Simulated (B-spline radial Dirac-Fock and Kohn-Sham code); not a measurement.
## Run log: Th⁷⁺

ΔSCF core binding energies without Breit or QED terms, calculated with an atomic code on a B-spline grid.

Input (task.json):

```json
{"items": [{"Z": 90, "q": 7, "cfg": [[1, 0, 2], [2, 0, 2], [2, 1, 6], [3, 0, 2], [3, 1, 6], [3, 2, 10], [4, 0, 2], [4, 1, 6], [4, 2, 10], [4, 3, 14], [5, 0, 2], [5, 1, 6], [5, 2, 10], [6, 0, 2], [6, 1, 3]], "A": 232, "rrms": 5.7848, "do": "settings", "holes": ["K", "L3", "M5"],
  "settings": [{"rel": "dirac", "method": "hf", "nuc": "fermi", "radius_factor": 1.0, "rmax": 45.0, "h": 0.3, "order": 8, "points": 10, "c_factor": 1.0, "maxit": 60, "damp": 0.5, "ndamp": 3, "tol": 1e-08}]}]}
```

Command: `python xray2_run.py task.json out`

Ground-state iterations:

```
iter   energy (Ha)        error
   1   -26487.82442514  3.28e+00
   2   -26498.86199137  3.93e-01
   3   -26500.10038539  1.26e-01
   4   -26500.20682507  4.73e-02
   5   -26500.22298655  1.17e-02
   6   -26500.22395626  3.34e-03
   7   -26500.22404424  3.70e-04
   8   -26500.22404524  4.43e-05
   9   -26500.22404525  1.40e-06
  10   -26500.22404525  1.78e-07
```

The ground state converged in 10 iterations, with total energy -26500.22405 Ha, virial ratio 1.82735 and highest orbital energy -95.43 eV. ΔSCF binding energies: K (1s) 110416.0 eV, L3 (2p3/2) 16445.7 eV, M5 (3d5/2) 3430.6 eV.
